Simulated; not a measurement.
Fr70+, 17 electrons, occupied as [Ne] 3s2 3p5.

Calculated with a radial shooting solver on a logarithmic mesh with Libxc functionals: Dirac Kohn-Sham, PBE, spin-unpolarised, spherical densities, finite nucleus; open shells fill j = l - 1/2 first; Fermi nuclear charge, rms radius 5.6951 fm.

Energy parts (eV):
| part | energy |
|---|---|
| total | -501828.20 |
| kinetic | 622783.86 |
| electron-nucleus | -1165703.02 |
| Hartree | 46974.96 |
| exchange-correlation | -5884.00 |

Orbitals (lengths in bohr, moments of r in powers of bohr):
orbital,occ.,eigenvalue (eV),<1/r>,<r^4>,small-component weight
1s1/2,2,-107092.2,111.3,2.624e-07,1.12e-01
2s1/2,2,-24279.96,28.08,0.00003501,2.65e-02
2p1/2,2,-23661.41,27.99,0.00002022,2.65e-02
2p3/2,4,-20700.87,21.57,0.00003455,2.30e-02
3s1/2,2,-9606.220,11.03,0.0009879,1.03e-02
3p1/2,2,-9372.064,10.94,0.0008142,1.02e-02
3p3/2,3,-8586.505,9.191,0.001155,9.25e-03

The highest occupied level is 3p3/2 at -8586.5 eV. For comparison, the ionisation energy in NIST's Atomic Spectra Database is 8640 eV (theoretical). In exact Kohn-Sham theory the highest level is minus the ionisation energy, but local and semilocal functionals leave it too shallow, through self-interaction and a potential that decays too fast; potentials with the right tail come closer. The density falls to 0.001 e/bohr^3 at r = 0.48 bohr.

Beside tabulated values, note that spin-unpolarised runs miss the spin-polarisation part of the exchange energy of open shells.

The calculation behind this needed 0.06 s of wall time on one thread (processor not recorded).
